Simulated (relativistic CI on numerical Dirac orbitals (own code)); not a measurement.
# Es2+: 6p photoemission

Computed with this model: Dirac-Coulomb-Breit CI, KLI orbitals optimised for each configuration, a model potential for QED, valence Slater integrals scaled by 0.9, multiplet model of photoemission in the sudden approximation; configurations [Rn] 5f11 → [Xe] 4f14 5d10 5f11 6s2 6p5; 300 K; Lorentzian 0.8 eV and Gaussian 0.5 eV FWHM. Energies are those of the free ion, without screening or charge transfer. The energies are binding energies and can lie tens of eV above those of solids. S is read from ⟨S²⟩ = S(S + 1).

Computed curve for free ion, scaled to 100 at the maximum (points under 2 are left out and the grid is thinned):

Energy (eV), Intensity and a bar:
```
     35.3        2.0 
     35.6        2.3 
     35.9        2.7 
     36.2        3.2 
     36.5        3.9 #
     36.8        4.8 #
     37.1        6.1 #
     37.4        8.1 ##
     37.7       11.2 ###
     38.0       16.9 #####
     38.3       28.1 ########
     38.6       50.6 ###############
     38.9       81.2 ########################
     39.2       98.4 ##############################
     39.5       99.2 ##############################
     39.8       92.6 ############################
     40.1       87.5 ##########################
     40.4       82.5 #########################
     40.7       66.0 ####################
     41.0       47.7 ##############
     41.3       36.4 ###########
     41.6       29.0 ########
     41.9       22.2 ######
     42.2       19.3 #####
     42.5       19.9 ######
     42.8       20.7 ######
     43.1       19.1 #####
     43.4       15.1 ####
     43.7       10.9 ###
     44.0        7.8 ##
     44.2        6.2 #
     44.5        4.6 #
     44.8        3.5 
     45.1        2.8 
     45.4        2.3 
     52.0        2.0 
     52.3        2.3 
     52.6        2.8 
     52.9        3.5 
     53.2        4.4 #
     53.5        5.9 #
     53.8        8.5 ##
     54.1       13.3 ###
     54.4       23.3 #######
     54.7       41.9 ############
     55.0       60.9 ##################
     55.3       65.4 ####################
     55.6       67.7 ####################
     55.9       66.4 ####################
     56.2       47.1 ##############
     56.5       26.6 ########
     56.8       15.2 ####
     57.1        9.6 ##
     57.4        6.7 #
     57.7        5.2 #
     58.0        4.6 #
     58.3        4.0 #
     58.6        3.3 
     58.9        2.6 
     59.2        2.1
```

The ground state has S = 1.43, and the centroid lies at 45.25 eV.
